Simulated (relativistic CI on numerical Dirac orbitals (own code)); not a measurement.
Radial parameters of Th LXXIV

Calculated at this level of theory: Dirac-Coulomb-Breit CI, orbitals from a KLI potential per configuration, model QED (radiative potential, 1s self-energy scaled to tabulated hydrogen-like ionisation energies), unscaled Slater integrals (own radial code, finite nucleus).

Slater integrals F^k, G^k are unscaled and averaged over j, outside the closed core [Ne]; ζ comes from projecting the Hamiltonian with its Breit term on Σ l·s of the shell.

- 3s²3p⁵: ζ(3p) = 4.9138e+06 cm⁻¹; <r>(3p) = 0.1432, <r^2>(3p) = 0.0239 (bohr units).
- 3s²3p⁴3d: F^2(3p,3p) = 671920, ζ(3p) = 4.9121e+06, F^2(3p,3d) = 682550, G^1(3p,3d) = 711210, G^3(3p,3d) = 478520, ζ(3d) = 630780 cm⁻¹; <r>(3p) = 0.1433, <r^2>(3p) = 0.02392, <r>(3d) = 0.1288, <r^2>(3d) = 0.01914 (bohr units).
- 3s3p⁵3d: G^1(3s,3p) = 867150, ζ(3p) = 4.9125e+06, G^2(3s,3d) = 567490, F^2(3p,3d) = 682370, G^1(3p,3d) = 711090, G^3(3p,3d) = 478410, ζ(3d) = 633010 cm⁻¹; <r>(3s) = 0.1431, <r^2>(3s) = 0.02354, <r>(3p) = 0.1433, <r^2>(3p) = 0.02393, <r>(3d) = 0.1288, <r^2>(3d) = 0.01915 (bohr units).

Averages of the first 10 configurations, taken without configuration mixing, which lowers the lowest level and can move excited configurations by several eV; other configurations of the list can lie among them:

```json
{"Configuration": "3s²3p⁵", "Parity": "odd", "States": "6", "Average energy above the lowest level (eV)": "313.3"}
{"Configuration": "3s²3p⁴3d", "Parity": "even", "States": "150", "Average energy above the lowest level (eV)": "1056.3"}
{"Configuration": "3s3p⁶", "Parity": "even", "States": "2", "Average energy above the lowest level (eV)": "1218.5"}
{"Configuration": "3s3p⁵3d", "Parity": "odd", "States": "120", "Average energy above the lowest level (eV)": "1948.4"}
{"Configuration": "3s3p⁴3d²", "Parity": "even", "States": "1350", "Average energy above the lowest level (eV)": "2689.6"}
{"Configuration": "3p⁶3d", "Parity": "even", "States": "10", "Average energy above the lowest level (eV)": "2870.6"}
{"Configuration": "3s²3p³3d4p", "Parity": "even", "States": "1200", "Average energy above the lowest level (eV)": "5516.2"}
{"Configuration": "3s²3p⁴4s", "Parity": "even", "States": "30", "Average energy above the lowest level (eV)": "4422.6"}
{"Configuration": "3s3p⁴3d4s", "Parity": "even", "States": "600", "Average energy above the lowest level (eV)": "6046.6"}
{"Configuration": "3p⁶4s", "Parity": "even", "States": "2", "Average energy above the lowest level (eV)": "6245.6"}
```

Timing: the calculation behind this took 1.3 s (wall time) on one thread of Arm Neoverse V2. The host was shared with other jobs, which can slow a run.
